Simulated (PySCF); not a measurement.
C3H11OPSi (charge +1 and doublet state).
Geometry (GFN2-xTB, Å), atoms numbered from 1 in this order:
```xyz
17
C3H11OPSi angstrom
C     -0.9655    1.3232    0.2160
C     -0.9819    0.0310   -0.5853
C     -2.0203   -0.9524   -0.0719
O      0.3099   -0.5719   -0.5447
Si     1.4121   -1.0825    0.4566
P      2.7308    0.8890    0.8833
H     -1.9263    1.8204    0.1242
H     -0.7798    1.1117    1.2676
H     -0.1946    1.9956   -0.1556
H     -1.1580    0.2433   -1.6456
H     -3.0137   -0.5346   -0.2040
H     -1.8632   -1.1555    0.9848
H     -1.9624   -1.8865   -0.6243
H      1.0865   -1.4602    1.8246
H      2.3263   -1.8286   -0.3919
H      4.0526    0.4920    1.0512
H      2.9405    1.5781   -0.3083
```

The hyperfine couplings belong to this conformer and change with its torsions.

Identity: `[SiH2]([PH2+])OC(C)C` [radical] (charge +1).

Computed with UKS B3LYP, pcH-1 on C H O P Si, non-relativistic, mean-field spin-orbit, GIAO in PySCF. Geometry: GFN2-xTB, one conformer, isolated ion. A GFN2-xTB geometry isn't a minimum of the functional, and hyperfine couplings can be far from their values at a DFT geometry, by a factor of two or more for some ions and for spin on atoms past the first row. The SCF solution wasn't tested for stability.

(1) What is the g tensor, term by term?

(2) How much does each term add to the isotropic shift?

(3) At 9.604 GHz, how far is the centre of the isotropic spectrum from where a free electron (g = 2.002319) resonates?

(4) What are the electron Larmor frequencies g μB B/h along the three axes at 340 mT?

(5) In a frozen sample, at which fields do the three g values resonate at 9.5, 34, 94 and 263 GHz (hyperfine left aside), and which band first spreads them over more than twice a line width of 0.3 mT?

## Answers

(1) 
```tsv
Δg (ppt)	1	2	3
relativistic mass correction	-0.19	-0.19	-0.19
gauge correction	0.00	0.05	0.06
orbital Zeeman/spin–orbit	0.54	6.01	14.63
total	0.35	5.87	14.50
```

So g = 2.00267, 2.00819, 2.01682 and g_iso = 2.00923; the tensor is rhombic: the two nearest values differ by 39 % of g3 − g1. 

(2) The orbital-Zeeman/spin–orbit term 7.06, the mass correction -0.19 and the gauge correction 0.04 ppt, for a total of 6.91 ppt. The orbital-Zeeman/spin–orbit term is the largest in size. The mass correction is the same along every axis, so the anisotropy comes from the other two: their spans along these axes are 0.06 (gauge) and 14.09 ppt (orbital Zeeman/spin–orbit).

(3) B = hν/(g μB) with μB/h = 13.99624 MHz/mT gives 342.69 mT for the free electron and 341.52 mT at g_iso, 1.18 mT lower.

(4) 9.5302, 9.5564, 9.5975 GHz for g1, g2 and g3, a range of 67.3 MHz.

(5) 
```
band    GHz  B(g3) mT  B(g2) mT  B(g1) mT  spread mT
   X    9.5    336.55    337.99    338.92       2.38
   Q   34.0   1204.48   1209.66   1212.99       8.51
   W   94.0   3330.04   3344.35   3353.57      23.53
   J  263.0   9317.02   9357.06   9382.85      65.83
```

The spread grows in proportion to the frequency. X band is the first where it exceeds 0.6 mT.

The Mulliken spin populations are largest on P6 (+0.87) and O4 (+0.08). P6 is the only atom above +0.15. The angles at P6 add up to 313.4°, so it is pyramidal.

The HOMO–LUMO gaps are 7.27 eV among the α and 2.55 eV among the β orbitals.

Time and hardware: the PySCF run behind this (17 atoms in its input) took 97 s of wall time on one thread of Arm Neoverse V1, with a peak memory of 0.97 GiB. The host was shared with other jobs, which can slow a run.
